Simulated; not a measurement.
Reactions of C2H6FNSi (`C[SiH](F)C=N`).

Calculated with an electronic-structure code (gas phase, PBE0-D4/def2-TZVP geometries, no zero-point term in ΔE). CCSD(T)/CBS adds triple-zeta CCSD(T) − MP2 to the extrapolated MP2 energy (def2 sets, frozen cores). This one scheme is used for every species. DFT in def2-TZVPP. For Br outer-core shells are correlated without core-valence functions, which leaves a few kJ/mol of doubt a bond. Scalar relativity is left out up to krypton. Each species was taken in one conformer, which may not be the lowest.

```json
{"reaction": "`C[SiH](F)C=N` + `[OH][AlH2]` → `C[SiH](F)[O][AlH2]` + `C=N`", "r2SCAN-D4 (kJ/mol)": "-143", "CCSD/CBS(def2) (kJ/mol)": "-151", "PBE0-D4 (kJ/mol)": "-138", "MP2/CBS(def2) (kJ/mol)": "-148"}
{"reaction": "`C[SiH](F)C=N` + `CN[SiH3]` → `C[SiH](F)N[SiH3]` + `CC=N`", "r2SCAN-D4 (kJ/mol)": "-153", "CCSD/CBS(def2) (kJ/mol)": "-155", "PBE0-D4 (kJ/mol)": "-149", "MP2/CBS(def2) (kJ/mol)": "-159"}
{"reaction": "`C[SiH](F)C=N` + `O[SiH2][AlH2]` → `CO[SiH2][AlH2]` + `N=C[SiH2]F`", "r2SCAN-D4 (kJ/mol)": "107", "CCSD/CBS(def2) (kJ/mol)": "106", "PBE0-D4 (kJ/mol)": "106", "MP2/CBS(def2) (kJ/mol)": "113"}
{"reaction": "`C[SiH](F)C=N` + `C[SiH](N)[SiH2]N` → `C[SiH2]C=N` + `C[Si@H](N)[Si@@H](N)F`", "r2SCAN-D4 (kJ/mol)": "-11", "CCSD/CBS(def2) (kJ/mol)": "-12", "PBE0-D4 (kJ/mol)": "-12", "MP2/CBS(def2) (kJ/mol)": "-12"}
{"reaction": "`C[SiH](F)C=N` + H₂ → `C[SiH2]F` + `C=N`", "r2SCAN-D4 (kJ/mol)": "-20", "CCSD/CBS(def2) (kJ/mol)": "-31", "PBE0-D4 (kJ/mol)": "-24", "MP2/CBS(def2) (kJ/mol)": "-22"}
{"reaction": "`C[SiH](F)C=N` + `O=C=N[SiH2]O` → `C[SiH](F)N=C=O` + `N=C[SiH2]O`", "r2SCAN-D4 (kJ/mol)": "-12", "CCSD/CBS(def2) (kJ/mol)": "-11", "PBE0-D4 (kJ/mol)": "-12", "MP2/CBS(def2) (kJ/mol)": "-12"}
{"reaction": "`C[SiH](F)C=N` + `N[SiH3]` → `C[SiH](F)N[SiH3]` + `C=N`", "r2SCAN-D4 (kJ/mol)": "-85", "CCSD/CBS(def2) (kJ/mol)": "-91", "PBE0-D4 (kJ/mol)": "-84", "MP2/CBS(def2) (kJ/mol)": "-92"}
{"reaction": "`C[SiH](F)C=N` + `NBCF` → `C[SiH](F)CF` + `N=CBN`", "r2SCAN-D4 (kJ/mol)": "15", "CCSD/CBS(def2) (kJ/mol)": "12", "PBE0-D4 (kJ/mol)": "14", "MP2/CBS(def2) (kJ/mol)": "12"}
{"reaction": "`C[SiH](F)C=N` + `CCC` → `CC(C)C=N` + `C[SiH2]F`", "r2SCAN-D4 (kJ/mol)": "8", "CCSD/CBS(def2) (kJ/mol)": "6", "PBE0-D4 (kJ/mol)": "7", "MP2/CBS(def2) (kJ/mol)": "3"}
{"reaction": "`C[SiH](F)C=N` + HBr → `C[SiH](F)Br` + `C=N`", "r2SCAN-D4 (kJ/mol)": "-111", "CCSD/CBS(def2) (kJ/mol)": "-115", "PBE0-D4 (kJ/mol)": "-111", "MP2/CBS(def2) (kJ/mol)": "-120"}
```

Problem. Give the CCSD(T)/CBS values in the same order. (An estimate is asked.)

Solution. The calculation gave: -147, -154, 107, -12, -25, -11, -90, 12, 6, -113 kJ/mol.

Largest T1 diagnostic: 0.015, for `O=C=N[SiH2]O`.

Wall-clock times of runs on species here (2 to 15 atoms): PBE0-D4/def2-TZVPP single point (26 runs), 0.05 to 5.5 s each on 2 to 4 threads, plus one NVIDIA H100 GPU for 2 of the runs; r2SCAN-D4/def2-TZVPP single point (26 runs), 0.2 to 8.5 s each on 2 to 4 threads, plus one NVIDIA H100 GPU for 2 of the runs; PBE0-D4/def2-TZVP relaxation (26 runs), 0.15 to 79 s each on 2 to 4 threads, plus one NVIDIA H100 GPU for 2 of the runs; CCSD(T)/def2-TZVPP single point (26 runs), 0.1 s to 9.1 min each on 2 to 4 threads, plus one NVIDIA H100 GPU for 3 of the runs; PBE0-D4/def2-TZVP vibrational analysis (19 runs), 0.15 s to 3.5 min each on 2 to 4 threads. They ran on various AMD EPYC, Arm Neoverse and Intel Xeon processors (where recorded). Some hosts and some GPUs were shared, so the times are rough. The program was a development build.
